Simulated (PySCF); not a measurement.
C2H4BNO2.
Z-matrix (Å and degrees, PBE0-D3(BJ)/def2-SVP geometry), rows numbered from 1:
```
C 
O   1  1.4100
B   2  1.3389  1  122.79
O   3  1.3542  2  122.53  1     0.09
C   3  1.5644  2  117.46  1  -179.99
N   5  1.1585  3  176.97  2   179.84
H   1  1.0997  2  108.67  3  -127.87
H   1  1.1004  2  109.13  3   114.09
H   1  1.0997  2  111.99  3    -6.89
H   4  0.9617  3  113.98  2   179.58
```

Jobs on this species (10 atoms, 44 electrons) with PySCF (density fitting). Hardware of each: Arm Neoverse V2, one thread, no GPU, on a shared host. The host was shared with other jobs, so the times are rough. Peak memory is the resident size of the whole Python process, interpreter and libraries included.

```json
{"level and settings": "delta-SCF UKS SCAN, pcX-1 on the ionised atom, pcseg-1 elsewhere, spin-free X2C", "work": "ΔSCF core ionisation, 6 holes", "basis functions": "114", "SCF cycles": "?", "wall time": "?", "peak memory": "?"}
{"level and settings": "delta-SCF UKS SCAN, pcX-2 on the ionised atom, pcseg-1 elsewhere, non-relativistic", "work": "ΔSCF core ionisation, 6 holes", "basis functions": "135", "SCF cycles": "?", "wall time": "?", "peak memory": "?"}
{"level and settings": "delta-SCF UKS HF, pcX-2 on the ionised atom, pcseg-1 elsewhere, spin-free X2C", "work": "ΔSCF core ionisation, 6 holes", "basis functions": "135", "SCF cycles": "105", "wall time": "15 s", "peak memory": "0.55 GiB"}
{"level and settings": "delta-SCF UKS SCAN, pcX-2 on the ionised atom, pcseg-1 elsewhere, spin-free X2C", "work": "ΔSCF core ionisation, 6 holes", "basis functions": "135", "SCF cycles": "114", "wall time": "22 s", "peak memory": "0.50 GiB"}
{"level and settings": "delta-SCF UKS B3LYP, pcX-2 on the ionised atom, pcseg-1 elsewhere, spin-free X2C", "work": "ΔSCF core ionisation, 6 holes", "basis functions": "135", "SCF cycles": "104", "wall time": "26 s", "peak memory": "0.56 GiB"}
{"level and settings": "PBE0-D3(BJ)/def2-SVP, grid level 1", "work": "geometry optimisation from a GFN2-xTB start shaken at random", "basis functions": "104", "SCF cycles": "92", "wall time": "33 s", "peak memory": "0.48 GiB"}
{"level and settings": "delta-SCF UKS SCAN, def2-TZVP on the ionised atom, pcseg-1 elsewhere, spin-free X2C", "work": "ΔSCF core ionisation, 6 holes", "basis functions": "121", "SCF cycles": "115", "wall time": "20 s", "peak memory": "0.55 GiB"}
{"level and settings": "delta-SCF UKS PBE0, pcX-2 on the ionised atom, pcseg-1 elsewhere, spin-free X2C", "work": "ΔSCF core ionisation, 6 holes", "basis functions": "135", "SCF cycles": "101", "wall time": "24 s", "peak memory": "0.55 GiB"}
{"level and settings": "delta-SCF UKS PBE, pcX-2 on the ionised atom, pcseg-1 elsewhere, spin-free X2C", "work": "ΔSCF core ionisation, 6 holes", "basis functions": "135", "SCF cycles": "114", "wall time": "14 s", "peak memory": "0.55 GiB"}
```

Fill in the missing figures.

- delta-SCF UKS SCAN, pcX-1 on the ionised atom, pcseg-1 elsewhere, spin-free X2C; ΔSCF core ionisation, 6 holes: 18 s, 0.55 GiB, 114 SCF cycles
- delta-SCF UKS SCAN, pcX-2 on the ionised atom, pcseg-1 elsewhere, non-relativistic; ΔSCF core ionisation, 6 holes: 21 s, 0.55 GiB, 114 SCF cycles

What do all jobs in the table cost together?

About 3.2 min; the longest takes about 17 % of that, and about 2.4 times as long as the shortest.
